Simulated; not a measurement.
Cartesian coordinates in Å:
```
C 0.075 4.931 -2.601
C -0.801 4.293 -1.537
C -0.052 3.300 -0.664
C -0.930 2.656 0.397
C -0.191 1.722 1.346
C 0.398 0.486 0.684
C 1.035 -0.467 1.682
C 1.734 -1.665 1.050
C 0.854 -2.553 0.178
C -0.322 -3.169 0.920
C -1.221 -4.038 0.052
C -0.546 -5.202 -0.633
Br 0.247 -6.460 0.633
H 0.494 4.174 -3.271
H 0.913 5.470 -2.150
H -0.486 5.641 -3.213
H -1.649 3.785 -2.013
H -1.237 5.073 -0.901
H 0.391 2.528 -1.304
H 0.790 3.809 -0.177
H -1.743 2.105 -0.092
H -1.412 3.448 0.982
H 0.611 2.277 1.850
H -0.878 1.402 2.138
H -0.396 -0.028 0.128
H 1.148 0.778 -0.060
H 0.273 -0.808 2.393
H 1.768 0.086 2.281
H 2.574 -1.304 0.445
H 2.175 -2.278 1.845
H 1.483 -3.349 -0.233
H 0.484 -1.983 -0.682
H -0.941 -2.379 1.355
H 0.052 -3.764 1.761
H -2.058 -4.412 0.649
H -1.658 -3.423 -0.747
H 0.274 -4.893 -1.278
H -1.252 -5.792 -1.213
```

The species carries charge 0 and has multiplicity 1.

Problem. List the ωB97M-V/def2-TZVPP orbital energies in eV. (Best estimate.)

Solution. The program gave: Occupied: -13156.41, -1708.73, -1536.94, -1536.86, -1536.86, -282.90, -281.69, -281.29, -281.25, -281.20, -281.19, -281.16, -281.16, -281.15, -281.15, -281.12, -281.00, -241.57, -181.32, -181.03, -181.03, -74.68, -74.59, -74.59, -74.36, -74.36, -26.09, -25.63, -25.15, -24.45, -23.76, -22.88, -21.92, -21.11, -20.29, -19.16, -19.05, -18.57, -18.07, -16.31, -16.01, -15.80, -15.54, -15.11, -14.76, -14.47, -14.36, -13.92, -13.74, -13.59, -13.05, -12.91, -12.70, -12.56, -12.14, -11.96, -11.72, -11.60, -11.50, -11.35, -11.19, -11.15, -10.97, -10.82, -10.09, -10.05. Lowest empty: 2.24, 2.35, 2.72, 2.82, 2.84, 3.24, 3.35, 3.45.

Wall times of runs on this molecule (38 atoms): B97M-V/def2-TZVPP single point, 6 s; wB97M-V/def2-TZVPP single point, 8 s. They ran on one NVIDIA H100 GPU, with 11 threads of AMD EPYC 7R13. The hosts were shared, so the times are rough. The program was a development build.
